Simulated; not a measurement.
Reactions of ClF3HOTa (`[OH][Ta]([F])([F])([F])[Cl]`).

Isolated molecules relaxed with PBE0-D4/def2-TZVP; ΔE leaves out vibrations. CCSD(T)/CBS adds triple-zeta CCSD(T) − MP2 to the extrapolated MP2 energy (def2 sets, frozen cores). This one scheme is used for every species. DFT in def2-TZVPP. Elements past krypton have def2 core potentials. For Ta, W outer-core shells are correlated without core-valence functions, which leaves a few kJ/mol of doubt a bond. Each species was taken in one conformer, which may not be the lowest.

```json
{"reaction": "`[OH][Ta]([F])([F])([F])[Cl]` + HCl → `[F][Ta]([F])([F])([Cl])[Cl]` + H₂O", "CCSD(T)/CBS(def2) (eV)": "-0.07"}
{"reaction": "`[OH][Ta]([F])([F])([F])[Cl]` + `C[N]=[W]([F])([Cl])([O]C)[O]C` → `[F][Ta]([F])([F])([Cl])[Cl]` + `C[N]=[W]([OH])([F])([O]C)[O]C`", "CCSD(T)/CBS(def2) (eV)": "0.27"}
{"reaction": "`[OH][Ta]([F])([F])([F])[Cl]` + H–F → `[OH][Ta]([F])([F])([F])[F]` + HCl", "CCSD(T)/CBS(def2) (eV)": "?"}
{"reaction": "`[OH][Ta]([F])([F])([F])[Cl]` + H₂O → `[OH][Ta]([OH])([F])([F])[F]` + HCl", "CCSD(T)/CBS(def2) (eV)": "0.08"}
{"reaction": "`[OH][Ta]([F])([F])([F])[Cl]` + H–F → `[F][Ta]([F])([F])([F])[Cl]` + H₂O", "CCSD(T)/CBS(def2) (eV)": "-0.25"}
```

(1) Fill in the missing values. (An estimate is asked.)

Largest T1 diagnostic: 0.019, for `C[N]=[W]([OH])([F])([O]C)[O]C`.

## Answers

(1) Computed: `[OH][Ta]([F])([F])([F])[Cl]` + H–F → `[OH][Ta]([F])([F])([F])[F]` + HCl: -0.23 eV.

Wall times of runs on species here (2 to 19 atoms): PBE0-D4/def2-TZVPP single point (10 runs), 0.15 to 2.7 s each on 2 to 4 threads, plus one NVIDIA H100 GPU for 2 of the runs; CCSD(T)/def2-TZVPP single point (10 runs), 0.25 s to 4.1 min each on 2 to 4 threads, plus one NVIDIA H100 GPU for 2 of the runs. They ran on various AMD EPYC and Arm Neoverse processors (where recorded). Some hosts and some GPUs were shared with other jobs. The program was a development build.
